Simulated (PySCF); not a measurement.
# Molecular orbitals of InAt

PBE0 at R = 2.887 Å; basis In def2-SVPD with ECP28, At def2-SVPD with ECP60; scalar-relativistic core potentials; PySCF 2.14. State: ¹Σ⁺ (singlet), closed shell. Only the outer orbitals are listed, counted within each symmetry, core potentials removing the inner ones.

| orbital | occ. | ε (eV) | on In (%) | main shells (%) |
| --- | --- | --- | --- | --- |
| 7σ | 2 | -19.98 | 6 | 94 At s |
| 8σ | 2 | -10.31 | 73 | 72 In s, 24 At p |
| 5π | 2 | -6.82 | 5 | 95 At p |
| 5π | 2 | -6.82 | 5 | 95 At p |
| 9σ | 2 | -6.68 | 43 | 57 At p, 22 In s, 20 In p |
| 6π | 0 | -2.02 | 93 | 92 In p |
| 6π | 0 | -2.02 | 93 | 92 In p |
| 10σ | 0 | -0.63 | 69 | 58 In p, 17 At p, 12 At s |

Question: Which are the highest filled and the lowest empty level, where do they sit, and how wide is the gap?

Answer: Highest filled 9σ at -6.68 eV (in %: 57 At p, 22 In s, 20 In p); lowest empty 6π at -2.02 eV (in %: 92 In p); the gap at PBE0 is 4.66 eV.

```json
{"bond order (Mayer)": "1.01", "⟨S²⟩": "0.000", "charge on In (Mulliken, basis-dependent)": "0.45", "charge on In (Löwdin, basis-dependent)": "0.24", "dipole moment (positive dipole means In(−)At(+))": "-3.58 D", "polarisability along the bond": "137.6 bohr³", "polarisability across the bond": "74.1 bohr³"}
```

Spin–orbit coupling is left out, which matters for elements this heavy, above all for dissociation energies.
